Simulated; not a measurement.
Reactions of `CB[CH2][AlH2]`.

Computed with an electronic-structure code on PBE0-D4/def2-TZVP structures; ΔE is electronic, products minus reactants. CBS: MP2 limit from def2 TZ/QZ plus the TZ coupled-cluster correction, frozen cores. This one scheme is used for every species. DFT in def2-TZVPP. B3LYP here is the variant with VWN-RPA as its local correlation; programs differ in this. Triplets are unrestricted, without spin–orbit coupling. For Se outer-core shells are correlated without core-valence functions, which leaves a few kJ/mol of doubt a bond. Scalar relativity is left out up to krypton. One conformer a species, not always the lowest. Close contacts that the SMILES don't draw, and that count in the energies: H···Al 1.95 Å in `BN([SiH3])[CH2][AlH2]`.

```json
{"reaction": "`CB[CH2][AlH2]` + `BN[SiH3]` → `BN([SiH3])[CH2][AlH2]` + `BC`", "B3LYP-D4 (kJ/mol)": "104", "PBE0-D4 (kJ/mol)": "106", "ωB97X-V (kJ/mol)": "102", "ωB97M-V (kJ/mol)": "106", "CCSD(T)/CBS(def2) (kJ/mol)": "105"}
{"reaction": "`CB[CH2][AlH2]` → `B[CH2][AlH2]` + `[CH2]` (triplet)", "B3LYP-D4 (kJ/mol)": "476", "PBE0-D4 (kJ/mol)": "483", "ωB97X-V (kJ/mol)": "492", "ωB97M-V (kJ/mol)": "486", "CCSD(T)/CBS(def2) (kJ/mol)": "482"}
{"reaction": "`CB[CH2][AlH2]` + `COBCl` → `CBBOC` + `[AlH2][CH2]Cl`", "B3LYP-D4 (kJ/mol)": "234", "PBE0-D4 (kJ/mol)": "239", "ωB97X-V (kJ/mol)": "234", "ωB97M-V (kJ/mol)": "242", "CCSD(T)/CBS(def2) (kJ/mol)": "239"}
{"reaction": "`CB[CH2][AlH2]` + `CC(O)O` → `CC(O)[O][AlH2]` + `CBC`", "B3LYP-D4 (kJ/mol)": "-110", "PBE0-D4 (kJ/mol)": "-96", "ωB97X-V (kJ/mol)": "-107", "ωB97M-V (kJ/mol)": "-104", "CCSD(T)/CBS(def2) (kJ/mol)": "-104"}
{"reaction": "`CB[CH2][AlH2]` → `CC[BH][AlH2]`", "B3LYP-D4 (kJ/mol)": "122", "PBE0-D4 (kJ/mol)": "120", "ωB97X-V (kJ/mol)": "119", "ωB97M-V (kJ/mol)": "128", "CCSD(T)/CBS(def2) (kJ/mol)": "123"}
{"reaction": "`CB[CH2][AlH2]` + `[CH3][Al]([SH])[Cl]` → `C[S][Al]([CH3])[Cl]` + `B[CH2][AlH2]`", "B3LYP-D4 (kJ/mol)": "64", "PBE0-D4 (kJ/mol)": "67", "ωB97X-V (kJ/mol)": "66", "ωB97M-V (kJ/mol)": "68", "CCSD(T)/CBS(def2) (kJ/mol)": "65"}
{"reaction": "`CB[CH2][AlH2]` + `C=N` → `C=NBC` + `[CH3][AlH2]`", "B3LYP-D4 (kJ/mol)": "-85", "PBE0-D4 (kJ/mol)": "-79", "ωB97X-V (kJ/mol)": "-73", "ωB97M-V (kJ/mol)": "-74", "CCSD(T)/CBS(def2) (kJ/mol)": "-70"}
{"reaction": "`CB[CH2][AlH2]` + `C[SiH](N)Cl` → `C[SiH](Cl)[NH][AlH2]` + `CBC`", "B3LYP-D4 (kJ/mol)": "-78", "PBE0-D4 (kJ/mol)": "-70", "ωB97X-V (kJ/mol)": "-77", "ωB97M-V (kJ/mol)": "-75", "CCSD(T)/CBS(def2) (kJ/mol)": "-77"}
{"reaction": "`CB[CH2][AlH2]` + `CC(N)=O` → `CNC(C)=O` + `B[CH2][AlH2]`", "B3LYP-D4 (kJ/mol)": "68", "PBE0-D4 (kJ/mol)": "70", "ωB97X-V (kJ/mol)": "67", "ωB97M-V (kJ/mol)": "71", "CCSD(T)/CBS(def2) (kJ/mol)": "69"}
{"reaction": "`CB[CH2][AlH2]` + `OC=[Se]` → `CBOC=[Se]` + `[CH3][AlH2]`", "B3LYP-D4 (kJ/mol)": "-90", "PBE0-D4 (kJ/mol)": "-79", "ωB97X-V (kJ/mol)": "-87", "ωB97M-V (kJ/mol)": "-86", "CCSD(T)/CBS(def2) (kJ/mol)": "-88"}
```

Largest T1 diagnostic: 0.017, for `CBOC=[Se]`.

Wall-clock times of runs on species here (3 to 14 atoms): PBE0-D4/def2-TZVPP single point (24 runs), 0.5 to 5.5 s each on 2 to 4 threads; B3LYP-D4/def2-TZVPP single point (24 runs), 0.66 to 8.5 s each on 2 to 4 threads; wB97X-V/def2-TZVPP single point (24 runs), 0.96 to 14 s each on 2 to 4 threads; wB97M-V/def2-TZVPP single point (24 runs), 1.6 to 20 s each on 2 to 4 threads; CCSD(T)/def2-TZVPP single point (24 runs), 1 s to 17 min each on 2 to 4 threads, plus one NVIDIA H100 GPU for one of the runs; PBE0-D4/def2-TZVP vibrational analysis (20 runs), 1.9 s to 3.8 min each on 2 to 4 threads, plus one NVIDIA H100 GPU for one of the runs. They ran on various AMD EPYC, Arm Neoverse and Intel Xeon processors (where recorded). Some hosts and some GPUs were shared, and the program was a development build.
